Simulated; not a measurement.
Reactions of GeH6OSSi, SMILES `[OH][GeH2][SiH2]S`.

Gas-phase electronic energies from the program, PBE0-D4/def2-TZVP geometries. CBS: MP2 limit from def2 TZ/QZ plus the TZ coupled-cluster correction, frozen cores. This one scheme is used for every species. Functionals use def2-TZVPP. B3LYP here is the variant with VWN-RPA as its local correlation; programs differ in this. For Ge outer-core shells are correlated without core-valence functions, which leaves a few kJ/mol of doubt a bond. Scalar relativity is left out up to krypton. One conformer a species, not always the lowest.

```tsv
reaction	PBE0-D4 (kcal/mol)	PBE-D4 (kcal/mol)	B3LYP-D4 (kcal/mol)	r2SCAN-D4 (kcal/mol)	CCSD(T)/CBS(def2) (kcal/mol)
`[OH][GeH2][SiH2]S` + `FCNCF` → `FC[SiH2]S` + `[OH][GeH2][NH]CF`	-1.7	-1.3	-3.8	-3.7	-5.7
`[OH][GeH2][SiH2]S` + H₂S → `S[SiH2]S` + `[OH][GeH3]`	-9.0	-8.1	-9.1	-9.9	-9.8
`[OH][GeH2][SiH2]S` + `O[SiH2]CC[SiH3]` → `[OH][GeH2][CH2][SiH3]` + `O[SiH2]C[SiH2]S`	-10.0	-8.5	-9.9	-11.6	-13.1
`[OH][GeH2][SiH2]S` + `[SiH3]S` → `[SiH3]S[SiH2]S` + `[OH][GeH3]`	-11.4	-10.5	-11.4	-11.9	-12.2
`[OH][GeH2][SiH2]S` + `O[SiH](O)N[SiH2]F` → `[OH][GeH2][NH][SiH](O)O` + `F[SiH2][SiH2]S`	14.6	14.0	15.4	15.2	15.2
`[OH][GeH2][SiH2]S` + H–F → `[F][GeH2][SiH2]S` + H₂O	-6.5	-6.8	-7.4	-7.4	-5.9
`[OH][GeH2][SiH2]S` + CH₃SH → `CS[SiH2]S` + `[OH][GeH3]`	-11.0	-10.5	-11.3	-11.9	-11.8
`[OH][GeH2][SiH2]S` + `CC1COC1` → `C[SiH2][GeH2][OH]` + `SC1COC1`	17.7	16.9	17.2	17.4	17.7
`[OH][GeH2][SiH2]S` → `[OH][GeH2][SH]` + `[SiH2]`	63.9	62.5	58.9	64.9	59.9
`[OH][GeH2][SiH2]S` + `NCNCO` → `N[CH2][GeH2][OH]` + `OCN[SiH2]S`	-13.9	-12.6	-15.5	-15.2	-17.3
```

Largest T1 diagnostic: 0.014, for `[SiH2]`.

Wall-clock times of runs on species here (2 to 15 atoms): PBE-D4/def2-TZVPP single point (28 runs), 0.2 to 15 s each on 2 to 4 threads, plus one NVIDIA H100 GPU for 3 of the runs; PBE0-D4/def2-TZVP vibrational analysis (17 runs), 0.8 s to 5.6 min each on 2 to 4 threads, plus one NVIDIA H100 GPU for one of the runs. They ran on various AMD EPYC, Arm Neoverse and Intel Xeon processors (where recorded). Some hosts and some GPUs were shared, and the program was a development build.
